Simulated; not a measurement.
Reactions of C2H8SiTe (`CC[SiH2][TeH]`).

Calculated with an electronic-structure code (gas phase, PBE0-D4/def2-TZVP geometries, no zero-point term in ΔE). CCSD(T)/CBS is the MP2 limit (def2-TZVPP, def2-QZVPP) plus CCSD(T) − MP2 in def2-TZVPP, frozen cores. This one scheme is used for every species. DFT in def2-TZVPP. B3LYP here is the variant with VWN-RPA as its local correlation; programs differ in this. Elements past krypton have def2 core potentials. For Se, Te outer-core shells are correlated without core-valence functions, which leaves a few kJ/mol of doubt a bond. Scalar relativity is left out up to krypton. One conformer a species, not always the lowest.

| reaction | B2PLYP (kcal/mol) | r2SCAN-D4 (kcal/mol) | MP2/CBS(def2) (kcal/mol) | B3LYP-D4 (kcal/mol) | CCSD(T)/CBS(def2) (kcal/mol) |
| --- | --- | --- | --- | --- | --- |
| `CC[SiH2][TeH]` + HCl → `ClC[SiH2][TeH]` + CH₄ | 3.1 | 3.2 | 4.2 | 3.1 | 4.3 |
| `CC[SiH2][TeH]` → `[SiH3][TeH]` + ethylene | 31.8 | 36.6 | 38.3 | 33.0 | 34.8 |
| `CC[SiH2][TeH]` + H₂O → `O[SiH2][TeH]` + ethane | -24.7 | -23.5 | -21.4 | -23.3 | -21.5 |
| `CC[SiH2][TeH]` + `[CH3][AlH2]` → `[CH3][AlH][TeH]` + `CC[SiH3]` | -16.4 | -16.2 | -15.2 | -15.1 | -15.5 |
| `CC[SiH2][TeH]` + H₂O → `CC[SiH2]O` + H₂Te | -7.9 | -6.3 | -2.6 | -6.6 | -4.5 |
| `CC[SiH2][TeH]` + H₂Se → `[SeH][SiH2][TeH]` + ethane | -16.3 | -16.3 | -16.9 | -15.8 | -15.9 |
| `CC[SiH2][TeH]` + `CC(O)O` → `CC(O)(O)[TeH]` + `CC[SiH3]` | 26.6 | 25.6 | 27.7 | 25.6 | 27.2 |
| `CC[SiH2][TeH]` + H₂Se → `CC[SeH]` + `[SiH3][TeH]` | 8.8 | 10.1 | 10.1 | 9.7 | 9.9 |
| `CC[SiH2][TeH]` + `OB(O)[SiH3]` → `OB(O)[TeH]` + `CC[SiH2][SiH3]` | 0.0 | -1.7 | 0.5 | 0.0 | 0.1 |
| `CC[SiH2][TeH]` + H–F → `CC[SiH2]F` + H₂Te | -19.6 | -17.8 | -13.4 | -18.1 | -15.6 |

Largest T1 diagnostic: 0.014, for `OB(O)[SiH3]`.

Wall-clock times of runs on species here (2 to 14 atoms): PBE0-D4/def2-TZVPP single point (24 runs), 0.15 to 3.8 s each on 2 to 4 threads; PBE0-D4/def2-TZVP vibrational analysis (22 runs), 0.8 s to 3.1 min each on 2 to 4 threads, plus one NVIDIA H100 GPU for one of the runs. They ran on various AMD EPYC, Arm Neoverse and Intel Xeon processors (where recorded). Some hosts and some GPUs were shared, so the times are rough. The program was a development build.
